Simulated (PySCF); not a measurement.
The PySCF input:
```python
from pyscf import gto, scf, mp

mol = gto.Mole()
mol.atom = '''
    N    -0.00000000   -0.00000000   -0.61623737
    O     0.00000000    0.00000000    0.53920770
'''
mol.basis = '6-31g'
mol.spin = 1
mol.verbose = 5
mol.build()

mf = scf.UHF(mol)
mf.kernel()

pt = mp.MP2(mf, frozen=2)
pt.kernel()
print('E(MP2) = %.10f' % pt.e_tot)
```

### Question
Estimate the SCF-reference HOMO energy that MP2/6-31G run with PySCF returns for this input.

### Answer
-12.02 eV

### Question
What is the computed number of basis functions (MP2/6-31G)?

### Answer
18

### Question
What SCF-reference <S^2> does MP2/6-31G give?

### Answer
0.889

### Question
Estimate the SCF-reference Mulliken (on the basis functions themselves) charges in atom order that MP2/6-31G returns for this input.

### Answer
N1 0.26, O2 -0.26

### Question
Give the SCF-reference dipole moment at the level MP2/6-31G.

### Answer
0.40 D

These values belong to the state on which the SCF converged, which isn't shown to be the lowest.
